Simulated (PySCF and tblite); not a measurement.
The numbers below are computed, except where a source is named.
System: C5H7FSi, numbered as in [F:1][SiH2:2][CH:3]1[CH:4]=[CH:5][CH:6]=[CH:7]1.

Motion: shift of H on C3 from C3 to C7. GFN2-xTB gives an electronic barrier of 27.0 kcal/mol and a reaction energy of 0.0 kcal/mol.

Tunnelling of the moving H, left out here, will speed the real process.

(1) What does CAM-B3LYP/pcSseg-1 + D3(BJ), IEF-PCM chloroform give on PBE0-D3(BJ)/def2-SVP geometries?

(2) And the level of the geometries itself, PBE0-D3(BJ)/def2-SVP?

Programs: tblite and PySCF.

## Answers

(1) A barrier of 28.8 kcal/mol, 1.9 above the tight-binding barrier (from unrounded values), a reaction energy of 1.1 kcal/mol and, with GFN2-xTB thermal terms, ΔG‡(298 K) = 26.3 kcal/mol and k = 3.4×10⁻⁷ s⁻¹ (1 equivalent path).

(2) 27.4 kcal/mol.

Cost: the calculation behind this (14 atoms in its input) took 4.6 min of wall time on one thread of Arm Neoverse V1, with a peak memory of 0.9 GiB. The host was shared with other jobs.
